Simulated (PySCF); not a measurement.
Cards and structures have been mixed up. Pair them.

Structures:
1. `CNC#P`
2. `F[SiH2]/C=C/[SiH3]`
3. `C/C=C(\CC#N)C(Cl)Cl`
4. `F[C@H]1C[SiH2]N[SiH2]1`

Card P (geometry GFN2-xTB):
- Rotational constants A, B, C: 3.406, 1.993, 1.337 GHz
- Static isotropic polarisability (PBE0/def2-SVPD): 80.0 au
- Lowest singlet excitation (TDDFT PBE0/def2-SVPD): 5.93 eV (209 nm, f = 0.005)
- HOMO energy (PBE0/def2-SVPD): -7.45 eV
- Strongest line among the 6 lowest singlet transitions (TDDFT PBE0/def2-SVPD): S3 at 6.89 eV (180 nm, f = 0.017)
- 13C chemical shifts (computed TMS as zero) by class (GIAO PBE0/pcSseg-1): 90.6 (1 C), 18.6 (1 C) ppm
- Point group: C1

Card Q (geometry GFN2-xTB):
* Rotational constants A, B, C: 1.470, 0.834, 0.675 GHz
* Static isotropic polarisability (CAM-B3LYP/def2-SVPD): 102.2 au
* HOMO energy (CAM-B3LYP/def2-SVPD): -9.36 eV
* Dipole moment (CAM-B3LYP/def2-SVPD): 4.22 D
* Lowest triplet excitation (Tamm–Dancoff) (TDA CAM-B3LYP/def2-SVPD): 4.16 eV
* Lowest singlet excitation (TDDFT CAM-B3LYP/def2-SVPD): 6.66 eV (186 nm, f = 0.253)
* Point group: C1

Card R (geometry GFN2-xTB):
- Rotational constants A, B, C: 9.702, 1.103, 1.014 GHz
- Static isotropic polarisability (CAM-B3LYP/def2-SVPD): 78.7 au
- Isotropic shieldings of nuclei other than C and H, by class (GIAO PBE0/pcSseg-1): 409 (1 F), 359 (1 Si), 418 (1 Si) ppm
- Lowest singlet excitation (TDDFT CAM-B3LYP/def2-SVPD): 5.96 eV (208 nm, f = 0.000)
- Strongest line among the 8 lowest singlet transitions (TDDFT CAM-B3LYP/def2-SVPD): S2 at 6.87 eV (180 nm, f = 0.601)
- Point group: Cs

Card S (geometry GFN2-xTB):
- Rotational constants A, B, C: 34.671, 2.791, 2.628 GHz
- Static isotropic polarisability (B3LYP/def2-SVPD): 60.9 au
- Lowest triplet excitation (Tamm–Dancoff) (TDA B3LYP/def2-SVPD): 2.90 eV
- HOMO energy (B3LYP/def2-SVPD): -5.72 eV
- Isotropic shieldings of nuclei other than C and H, by class (GIAO PBE0/pcSseg-1): 183 (1 N), 411 (1 P) ppm
- Dipole moment (B3LYP/def2-SVPD): 3.25 D

All species are isolated and taken at one optimised geometry, non-relativistic unless stated. Electronic properties by PySCF. NMR classes are plain means over equivalent atoms (diastereotopic ones count apart unless rotation or inversion swaps them), as if these changed places fast.

Which card belongs to which structure?

P = 4, Q = 3, R = 2, S = 1. What ties each card to its structure:
- 1 (card S), C2H4NP, monoisotopic mass 73.0 u, 4 heavy atoms: an asymmetric top with C = 2.628 GHz, the highest such constant on the cards; polarisability 60.9 au for 38 electrons; dipole 3.25 D.
- 2 (card R), C2H7FSi2, monoisotopic mass 106.0 u, 5 heavy atoms: point group Cs; an asymmetric top with C = 1.014 GHz; polarisability 78.7 au for 56 electrons.
- 3 (card Q), C6H7Cl2N, monoisotopic mass 163.0 u, 9 heavy atoms: an asymmetric top with C = 0.675 GHz, the lowest such constant on the cards; polarisability 102.2 au for 84 electrons; dipole 4.22 D.
- 4 (card P), C2H8FNSi2, monoisotopic mass 121.0 u, 6 heavy atoms: 2 C in 2 classes; the least shielded carbon (90.6 ppm) is an sp3 C–F carbon; an asymmetric top with C = 1.337 GHz; polarisability 80.0 au for 64 electrons.

Wall time of the runs: TDDFT B3LYP/def2-SVPD (8 atoms), 10 s; PBE0/pcSseg-1 NMR shielding (3 runs, 8 to 14 atoms), 4.4 to 14 s each; TDDFT PBE0/def2-SVPD (14 atoms), 19 s; TDDFT CAM-B3LYP/def2-SVPD (2 runs, 12 to 16 atoms), 25 s to 2.1 min each. They ran on one thread of various Arm Neoverse and Intel Xeon processors (where recorded). Each time covers all that its run computed. Some hosts were shared with other jobs, which can slow a run.
